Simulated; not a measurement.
Results of a calculation; reference values are marked as such.
Ir3+, configuration [Kr] 4d10 4f14 5s2 5p5 5d6 6d1 (not the ground configuration).

Code: a radial shooting solver on a logarithmic mesh with Libxc functionals. Model: scalar-relativistic Kohn-Sham, LDA (Slater exchange, Perdew-Wang correlation), spin-polarised, spherical densities, finite nucleus; open shells are filled with parallel spins first (spin-orbit coupling, left out, can overturn this in heavy ions); Fermi nuclear charge, rms radius 5.4032 fm.

Energy parts (eV):
| part | energy |
|---|---|
| total | -484614.98 |
| kinetic | 538401.80 |
| electron-nucleus | -1199489.96 |
| Hartree | 185578.92 |
| exchange-correlation | -9105.75 |

Orbitals (lengths in bohr, moments of r in powers of bohr; r(max) is where P^2 peaks; r(90%) holds 90 % of the orbital's charge):
1s up: occ. 1; eigenvalue (eV) -76081.79; <r^2> 0.0004202; <1/r> 92.08; r(max) 0.01083; r(90%) 0.0318
1s down: occ. 1; eigenvalue (eV) -76081.65; <r^2> 0.0004202; <1/r> 92.08; r(max) 0.01083; r(90%) 0.0318
2s up: occ. 1; eigenvalue (eV) -13347.03; <r^2> 0.006426; <1/r> 21.57; r(max) 0.06235; r(90%) 0.114
2s down: occ. 1; eigenvalue (eV) -13346.64; <r^2> 0.006426; <1/r> 21.57; r(max) 0.06235; r(90%) 0.114
2p up: occ. 3; eigenvalue (eV) -11609.50; <r^2> 0.005366; <1/r> 19.35; r(max) 0.05139; r(90%) 0.108
2p down: occ. 3; eigenvalue (eV) -11609.13; <r^2> 0.005366; <1/r> 19.35; r(max) 0.05139; r(90%) 0.108
3s up: occ. 1; eigenvalue (eV) -3154.000; <r^2> 0.04156; <1/r> 7.994; r(max) 0.1758; r(90%) 0.280
3s down: occ. 1; eigenvalue (eV) -3153.755; <r^2> 0.04156; <1/r> 7.994; r(max) 0.1758; r(90%) 0.280
3p up: occ. 3; eigenvalue (eV) -2645.687; <r^2> 0.04248; <1/r> 7.334; r(max) 0.1746; r(90%) 0.286
3p down: occ. 3; eigenvalue (eV) -2645.423; <r^2> 0.04248; <1/r> 7.334; r(max) 0.1746; r(90%) 0.286
3d up: occ. 5; eigenvalue (eV) -2084.047; <r^2> 0.03518; <1/r> 6.916; r(max) 0.1420; r(90%) 0.269
3d down: occ. 5; eigenvalue (eV) -2083.713; <r^2> 0.03518; <1/r> 6.916; r(max) 0.1421; r(90%) 0.269
4s up: occ. 1; eigenvalue (eV) -705.7327; <r^2> 0.2026; <1/r> 3.418; r(max) 0.3974; r(90%) 0.608
4s down: occ. 1; eigenvalue (eV) -705.2477; <r^2> 0.2026; <1/r> 3.418; r(max) 0.3974; r(90%) 0.608
4p up: occ. 3; eigenvalue (eV) -538.8732; <r^2> 0.2311; <1/r> 3.095; r(max) 0.4176; r(90%) 0.655
4p down: occ. 3; eigenvalue (eV) -538.3692; <r^2> 0.2309; <1/r> 3.095; r(max) 0.4176; r(90%) 0.654
4d up: occ. 5; eigenvalue (eV) -333.6059; <r^2> 0.2652; <1/r> 2.766; r(max) 0.4262; r(90%) 0.716
4d down: occ. 5; eigenvalue (eV) -333.0015; <r^2> 0.2645; <1/r> 2.768; r(max) 0.4262; r(90%) 0.715
5s up: occ. 1; eigenvalue (eV) -140.7458; <r^2> 1.055; <1/r> 1.389; r(max) 0.8886; r(90%) 1.39
5s down: occ. 1; eigenvalue (eV) -137.6173; <r^2> 1.046; <1/r> 1.398; r(max) 0.8848; r(90%) 1.38
4f up: occ. 7; eigenvalue (eV) -105.2515; <r^2> 0.3494; <1/r> 2.317; r(max) 0.3943; r(90%) 0.867
4f down: occ. 7; eigenvalue (eV) -104.3614; <r^2> 0.3441; <1/r> 2.327; r(max) 0.3940; r(90%) 0.859
5p up: occ. 3; eigenvalue (eV) -96.7491; <r^2> 1.391; <1/r> 1.190; r(max) 0.9967; r(90%) 1.60
5p down: occ. 2; eigenvalue (eV) -93.2064; <r^2> 1.384; <1/r> 1.196; r(max) 0.9919; r(90%) 1.60
5d up: occ. 5; eigenvalue (eV) -45.9104; <r^2> 2.473; <1/r> 0.8802; r(max) 1.242; r(90%) 2.19
5d down: occ. 1; eigenvalue (eV) -42.3002; <r^2> 2.539; <1/r> 0.8733; r(max) 1.242; r(90%) 2.23
6d up: occ. 1; eigenvalue (eV) -16.2413; <r^2> 16.44; <1/r> 0.3331; r(max) 3.563; r(90%) 5.47
6d down: occ. 0; eigenvalue (eV) -14.8780; <r^2> 17.84; <1/r> 0.3209; r(max) 3.676; r(90%) 5.72

The highest occupied level is 6d up at -16.241 eV. Summed over all electrons, <r^2> = 50.42 bohr^2, which gives a Langevin (diamagnetic) susceptibility term of -39.9 x 10^-6 cm^3/mol.

The calculation behind this needed 0.4 s of wall time on one thread (processor not recorded).
